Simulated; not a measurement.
Species: Zn6+. Configuration: [Ar] 3d6. Calculated with a radial shooting solver on a logarithmic mesh with Libxc functionals: Dirac Kohn-Sham, AM05, spin-unpolarised, spherical densities, point nucleus; open shells fill j = l - 1/2 first.

Unscreened Slater integrals over Kohn-Sham orbitals (eV). Large and small components are both included.

integral          value
F0(3d5/2,3d5/2)  35.383
F2(3d5/2,3d5/2)  17.084
F4(3d5/2,3d5/2)  10.777
F0(3d5/2,3d3/2)  35.455
F2(3d5/2,3d3/2)  17.113
G2(3d5/2,3d3/2)  17.089
G4(3d5/2,3d3/2)  10.781
F0(3d5/2,3p3/2)  35.613
F2(3d5/2,3p3/2)  17.225
G1(3d5/2,3p3/2)  20.846
G3(3d5/2,3p3/2)  12.957
F0(3d5/2,3p1/2)  35.847
G3(3d5/2,3p1/2)  13.068
F0(3d3/2,3d3/2)  35.528
F2(3d3/2,3d3/2)  17.143
F0(3d3/2,3p3/2)  35.684
F2(3d3/2,3p3/2)  17.245
G1(3d3/2,3p3/2)  20.846
G3(3d3/2,3p3/2)  12.959
F0(3d3/2,3p1/2)  35.920
G1(3d3/2,3p1/2)  21.089
F0(3p3/2,3p3/2)  36.183
F2(3p3/2,3p3/2)  18.198
F0(3p3/2,3p1/2)  36.415
G2(3p3/2,3p1/2)  18.287
F0(3p1/2,3p1/2)  36.652

Time and hardware: the run behind this needed 0.08 s of wall time on one thread (processor not recorded).
